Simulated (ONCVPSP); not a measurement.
# americium (Am): one change to an ONCV potential, before and after

americium, optimised norm-conserving Vanderbilt (ONCV), made with ONCVPSP 4.0.1 (PBE, scalar-relativistic). Core [Xe] 4f14 5d10, reference 5f7 6s2 6p6 7s1.5 (charge +0.5). Waves: 6s+7s: rc 2.20 bohr, ncon 4, nbas 9, qcut 4.1 1/bohr, 2 projectors; 6p: rc 1.95 bohr, ncon 4, nbas 7, qcut 4.7 1/bohr, 2 projectors, debl 1.1 Ha; d scattering state at 0.05 Ha: rc 1.75 bohr, ncon 4, nbas 8, qcut 6.5 1/bohr, 2 projectors, debl 2.4 Ha; 5f: rc 1.20 bohr, ncon 4, nbas 9, qcut 8.1 1/bohr, 1 projector. Local part: polynomial inside 1.10 bohr (lpopt 5, dvloc0 1 Ha). Core correction: none.

All-electron outer shells of the reference configuration (PBE, scalar-relativistic, ld1.x):

| shell | level (eV) | outermost node (bohr) | outermost maximum (bohr) |
| --- | --- | --- | --- |
| 6s | -53.85 | 0.73 | 1.26 |
| 6p | -25.89 | 0.83 | 1.52 |
| 7s | -6.37 | 1.65 | 3.35 |
| 5f | -5.53 | 0.41 | 0.96 |

Change: local potential polynomial inside 0.85 bohr (lpopt 3, dvloc0 1 Ha).

Cutoffs: the cutoffs (Ha) at which the residual kinetic energy of the hardest occupied pseudo-wave falls to 1 and 0.1 mHa per electron; they do not see the model core or the augmentation charge, which bear on the density cutoff. Errors are all-electron minus pseudo energies relative to the spin-unpolarised reference configuration.

**Question.** How do hardness, ghosts and transferability respond?

**Answer.** The potential gets neither clearly harder nor softer (232 Ha and 279 Ha → 232 Ha and 279 Ha); both files keep a bound ghost (d, p, s); the errors of the 4 common tests hardly move; the range in which the s phases agree narrows (upper end 3.9 → 2.9); the range in which the p phases agree narrows (upper end at the end of the scan → 3.3).

| quantity | base | changed |
| --- | --- | --- |
| cutoff, loose | 232 Ha | 232 Ha |
| cutoff, tight | 279 Ha | 279 Ha |
| bound ghosts | s, p, d | s, p, d |
| GHOST(+) flags under 300 eV | d at 192.4 eV | none |
| error for 5f7 6s2 6p6 7s2, meV [ΔE -2.55 eV] | +1.8 | +1.8 |
| error for 5f7 6s2 6p6 7s1, meV [ΔE 3.84 eV] | -2.9 | -2.9 |
| error for 5f7 6s2 6p6 7s0, meV [ΔE 15.72 eV] | -8.6 | -8.5 |
| error for 5f7 6s2 6p6 7s1 7p1, meV [ΔE 0.51 eV] | -0.6 | -0.6 |
| s: phases at 2.23 bohr within 0.05 rad from the reference energy up to (Ha; the scan ends near 5) | 3.9 | 2.9 |
| p: phases at 1.98 bohr within 0.05 rad from the reference energy up to (Ha; the scan ends near 5) | to the end of the scan | 3.3 |
| d: phases at 1.78 bohr within 0.05 rad from the reference energy up to (Ha; the scan ends near 5) | to the end of the scan | to the end of the scan |
| f: phases at 1.22 bohr within 0.05 rad from the reference energy up to (Ha; the scan ends near 5) | to the end of the scan | to the end of the scan |

 A true bound ghost makes a file unfit for plane-wave use even where its test errors are small: the radial tests pick states by their node count and pass the ghost by.

The phases are scanned on a grid, which can step over a narrow ghost, so a range of agreement may be shorter than given.

Cost: of two timed runs behind this, the shorter took 4.6 s of wall time and the longer 4.7 s, on one thread (processor not recorded).
